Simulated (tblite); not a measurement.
Species: C7H16OP (charge +1).
Structure used (GFN2-xTB), in Å, numbered top down from 1:
```
atom  x, y, z in Å
C1     3.408    0.971    0.328
C2     2.193    0.367   -0.259
C3     1.180   -0.129    0.449
P4    -0.226   -0.954   -0.277
C5    -0.053   -2.701    0.202
C6    -1.849   -0.503    0.439
C7    -2.238    0.965    0.318
C8    -1.965    1.426   -1.111
O9    -0.592    1.198   -1.392
H10    3.561    1.973   -0.073
H11    4.280    0.384    0.039
H12    3.357    1.019    1.412
H13    2.148    0.338   -1.341
H14    1.183   -0.132    1.533
H15   -0.185   -1.004   -1.647
H16    0.862   -3.106   -0.230
H17   -0.902   -3.281   -0.162
H18    0.003   -2.799    1.286
H19   -1.799   -0.810    1.490
H20   -2.586   -1.140   -0.061
H21   -3.291    1.095    0.564
H22   -1.647    1.569    1.008
H23   -2.535    0.819   -1.820
H24   -2.231    2.474   -1.253
H25   -0.085    1.986   -1.166
```

Calculated harmonic vibrations of the isolated species, GFN2-xTB (tblite), most abundant isotopes, no scaling. Errors from tens to a few hundred cm⁻¹ against measured bands are possible. Modes of hydrogen on phosphorus can be 10 to 20 % off. One conformer, not necessarily the lowest.

Harmonic wavenumbers (cm⁻¹): 53.5, 57.1, 93.4, 115.2, 161.4, 176.4, 181.9, 192.1, 215.1, 252.7, 303.7, 306.1, 355.5, 388.4, 407.6, 519.7, 656.7, 685.6, 729.7, 766.3, 784.6, 804.1, 844.0, 875.2, 906.3, 929.4, 967.3, 976.0, 983.7, 1008.7, 1020.3, 1042.9, 1078.7, 1102.1, 1117.9, 1167.9, 1197.8, 1199.6, 1252.2, 1263.5, 1275.8, 1316.5, 1330.2, 1332.5, 1389.1, 1395.5, 1411.8, 1417.2, 1443.2, 1453.9, 1462.8, 1467.5, 1654.0, 2462.0, 2927.5, 2935.8, 2973.7, 2991.8, 2993.3, 3002.3, 3005.5, 3006.1, 3008.1, 3018.4, 3023.6, 3027.2, 3046.3, 3062.5, 3532.0.

A = 1633, B = 983.9, C = 710.5 MHz; mass 147.094 u (most abundant isotopes); point group C1, symmetry number 1.

Q: Zero-point energy?

A: Half the sum of the wavenumbers: 46753 cm⁻¹ = 133.67 kcal/mol.

Q: Entropy at 298.15 K, 1 bar (ideal gas, RRHO, classical rotation)?

A: Translation 40.89, rotation 30.02, vibration 39.00: S = 109.9 cal/(mol K).

Q: And Cp and H(298.15 K) − H(0)?

A: Cp = 48.01 cal/(mol K), of which vibrations give 40.06 (their classical limit is 69 R = 137.1); H(298.15 K) − H(0) = 8.53 kcal/mol without the zero-point energy, 6.16 from vibrations.

Q: Which modes carry the vibrational entropy at 298.15 K?

A: 53.5 cm⁻¹: 4.68; 57.1 cm⁻¹: 4.55; 93.4 cm⁻¹: 3.59; 115.2 cm⁻¹: 3.18; 161.4 cm⁻¹: 2.53; 176.4 cm⁻¹: 2.37 cal/(mol K); the other 63 give 18.09 together.

Q: What must be added to the electronic energy to get the Gibbs energy at 298.15 K and 1 bar?

A: ZPE + [H(298.15 K) − H(0)] − T·S = 133.67 + 8.53 − 32.77 = 109.43 kcal/mol.

Q: How do the functions run with temperature in this model?

A: 
```tsv
T (K)	S (cal/(mol K))	Cp (cal/(mol K))	H − H(0) (kcal/mol)	G − H(0) (kcal/mol)	ln q(vib)
100	73.4	23.3	1.48	-5.86	2.15
200	93.4	35.6	4.45	-14.24	5.75
300	110.2	48.2	8.62	-24.44	9.28
500	140.7	72.3	20.78	-49.59	16.15
800	180.3	96.0	46.33	-97.94	25.97
1000	203.0	106.5	66.64	-136.31	32.07
```

q(vib) and H(0) count from the zero-point level.

Q: Blend soft modes into free rotors: weight 1/[1 + (100 cm⁻¹/ν̃)⁴] for the oscillator and the rest for a rotor with moment μB/(μ + B), μ = h/(8π²ν), B = 10⁻⁴⁴ kg m². What vibrational entropy results?

A: 36.30 cal/(mol K) in place of 39.00, which changes −T·S at 298.15 K by +0.80 kcal/mol.

Hindered rotation and anharmonicity are outside this model. Other conformers, if any are populated, would add a mixing term that is left out. The structure is chiral; the term R ln 2 for an equal mix with its mirror image is left out.
